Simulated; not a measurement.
Results of a calculation; reference values are marked as such.
Species: Cf2+. Configuration: [Rn] 5f10. Code: a radial shooting solver on a logarithmic mesh with Libxc functionals. Model: Dirac Kohn-Sham, exchange-only PBE, spin-unpolarised, spherical densities, point nucleus; open shells fill j = l - 1/2 first.

Normalised radial functions P(r) = r R(r) (large component), r in bohr:

r,5d3/2,6p3/2,5f7/2
0.001243,0.0002,0.0022,0.0000
0.001436,0.0002,0.0029,0.0000
0.001671,0.0003,0.0038,0.0000
0.00193,0.0005,0.0048,0.0000
0.002229,0.0006,0.0062,0.0000
0.002595,0.0009,0.0081,0.0000
0.002997,0.0012,0.0104,0.0000
0.003489,0.0017,0.0135,0.0000
0.00403,0.0023,0.0172,0.0000
0.004691,0.0033,0.0221,0.0000
0.005418,0.0046,0.0279,0.0000
0.006307,0.0065,0.0354,0.0000
0.007284,0.0091,0.0440,0.0001
0.008412,0.0128,0.0542,0.0001
0.009793,0.0181,0.0670,0.0002
0.01131,0.0252,0.0808,0.0003
0.01317,0.0355,0.0970,0.0005
0.01521,0.0489,0.1135,0.0008
0.0177,0.0680,0.1309,0.0013
0.02044,0.0920,0.1462,0.0022
0.0238,0.1252,0.1586,0.0036
0.02749,0.1653,0.1644,0.0059
0.03174,0.2144,0.1612,0.0095
0.03695,0.2761,0.1447,0.0154
0.04268,0.3419,0.1138,0.0241
0.04968,0.4146,0.0638,0.0377
0.05738,0.4787,0.0016,0.0566
0.0668,0.5291,-0.0740,0.0849
0.07714,0.5453,-0.1447,0.1214
0.08981,0.5111,-0.2025,0.1716
0.1037,0.4153,-0.2246,0.2303
0.1198,0.2506,-0.2010,0.2979
0.1394,0.0095,-0.1202,0.3733
0.161,-0.2564,0.0006,0.4392
0.1875,-0.5263,0.1469,0.4890
0.2165,-0.7103,0.2626,0.5020
0.2521,-0.7635,0.3135,0.4633
0.2911,-0.6397,0.2638,0.3665
0.3389,-0.3237,0.1069,0.1986
0.3914,0.1048,-0.1042,-0.0132
0.452,0.5752,-0.3116,-0.2558
0.5262,1.0087,-0.4468,-0.5135
0.6077,1.2717,-0.4388,-0.7261
0.7075,1.3463,-0.2719,-0.8867
0.817,1.2379,0.0008,-0.9632
0.9512,0.9979,0.3342,-0.9649
1.098,0.7268,0.6169,-0.9054
1.279,0.4626,0.8185,-0.7994
1.477,0.2690,0.8922,-0.6779
1.706,0.1391,0.8576,-0.5522
1.986,0.0604,0.7344,-0.4271
2.293,0.0237,0.5747,-0.3228
2.67,0.0074,0.4008,-0.2309
3.083,0.0021,0.2578,-0.1615
3.589,0.0004,0.1441,-0.1050
4.145,0.0001,0.0730,-0.0653
4.826,0.0000,0.0305,-0.0362
5.573,0.0000,0.0112,-0.0187

5d3/2: eigenvalue -145.95 eV, 2 radial nodes at r = 0.140, 0.379 bohr, <r> = 0.758 bohr, 90 % of the charge inside 1.10 bohr. 6p3/2: eigenvalue -34.225 eV, 4 radial nodes at r = 0.0576, 0.161, 0.365, 0.817 bohr, <r> = 1.73 bohr, 90 % of the charge inside 2.52 bohr. 5f7/2: eigenvalue -16.054 eV, 1 radial node at r = 0.388 bohr, <r> = 1.22 bohr, 90 % of the charge inside 2.00 bohr.

Cost: the calculation behind this took 0.29 s of wall time on one thread (processor not recorded).
